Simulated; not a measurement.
Consider the formal exchange of groups at a C–Ge bond: `N[CH2][GeH]([OH])[F]` + `Cl[SiH2]Cl` → `NC[SiH](Cl)Cl` + `[OH][GeH2][F]`.

Computed with an electronic-structure code on PBE0-D4/def2-TZVP structures; ΔE is electronic, products minus reactants. CBS: MP2 limit from def2 TZ/QZ plus the TZ coupled-cluster correction, frozen cores. DFT in def2-TZVPP. For Ge outer-core shells are correlated without core-valence functions, which leaves a few kJ/mol of doubt a bond. Scalar relativity is left out up to krypton. Each species was taken in one conformer, which may not be the lowest.

`N[CH2][GeH]([OH])[F]`:

```xyz
11

N    -1.579    0.575   -0.835
C    -0.866    0.049    0.320
Ge    1.046    0.025   -0.036
O     1.738   -1.268    0.951
F     1.770    1.505    0.535
H    -1.573   -0.083   -1.603
H    -2.547    0.761   -0.609
H    -0.991    0.734    1.162
H    -1.174   -0.948    0.664
H     1.479   -0.079   -1.510
H     2.698   -1.271    0.961
```

`Cl[SiH2]Cl`:

Cartesian coordinates in Å:
```
Cl -1.332 1.212 0.781
Si -0.038 -0.114 -0.073
Cl 1.888 0.451 0.291
H -0.259 -0.109 -1.532
H -0.259 -1.441 0.533
```

`NC[SiH](Cl)Cl`:

Z-matrix (Å, degrees):
```
C
Si 1 1.874
N 1 1.458 2 114.9
H 1 1.095 2 108.6 3 -122.7
H 1 1.095 2 108.6 3 122.7
Cl 2 2.053 1 108.4 3 58.6
Cl 2 2.052 1 108.4 3 -58.7
H 2 1.480 1 116.0 3 180.0
H 3 1.013 1 110.5 2 -59.1
H 3 1.013 1 110.6 2 59.1
```

`[OH][GeH2][F]`:

```xyz
6

O     0.961    0.984   -0.067
Ge   -0.090   -0.426    0.016
F    -1.297   -0.112    1.228
H     0.523    1.770   -0.403
H    -0.875   -0.638   -1.285
H     0.779   -1.579    0.510
```

(1) Is it downhill or uphill in electronic energy at CCSD(T)/CBS, and by how much? (Best estimate.)

(2) What do these levels give: r2SCAN-D4, ωB97X-V, B2PLYP, SCS-MP2/def2-TZVPP, SCS-MP2/def2-QZVPP, HF/CBS(def2)? (Estimate.)

Largest T1 diagnostic among the species: 0.012.

## Answers

(1) The calculation gave: Downhill: ΔE = -10.0 kJ/mol.

(2) The calculation gave: r2SCAN-D4 -17.3, ωB97X-V -13.3, B2PLYP -10.7, SCS-MP2/def2-TZVPP -9.3, SCS-MP2/def2-QZVPP -9.6, HF/CBS(def2) -6.2 kJ/mol.

In def2-TZVPP, CCSD(T) changes the Hartree–Fock value by −4.5 kJ/mol (the triples alone add −1.8 kJ/mol) and MP2 changes it by −5.8 kJ/mol. The D4 term adds −5.6 kJ/mol with B3LYP and −3.1 kJ/mol with PBE0; it sums over pairs of atoms, weighted by their polarisabilities, and B3LYP, whose exchange is more repulsive, gets the larger term.

B3LYP here is the variant with VWN-RPA as its local correlation; programs differ in this.

Wall-clock times of runs on species here (5 to 11 atoms): PBE0-D4/def2-TZVPP single point (4 runs), 1.5 to 4.1 s each on 2 to 4 threads; CCSD(T)/def2-QZVPP single point, 3.1 s on one NVIDIA H100 GPU, with 2 threads; wB97X-V/def2-TZVPP single point (4 runs), 3.3 to 10 s each on 2 to 4 threads; PBE0-D4/def2-TZVP relaxation (4 runs), 9 to 45 s each on 2 to 4 threads; PBE0-D4/def2-TZVP vibrational analysis (2 runs), 25 to 44 s each on 2 threads; CCSD(T)/def2-TZVPP single point (4 runs), 2.6 s to 5.4 min each on 2 to 4 threads, plus one NVIDIA H100 GPU for one of the runs. They ran on AMD EPYC 7R13 or Arm Neoverse V1 (where recorded). Some hosts and some GPUs were shared, and the program was a development build.
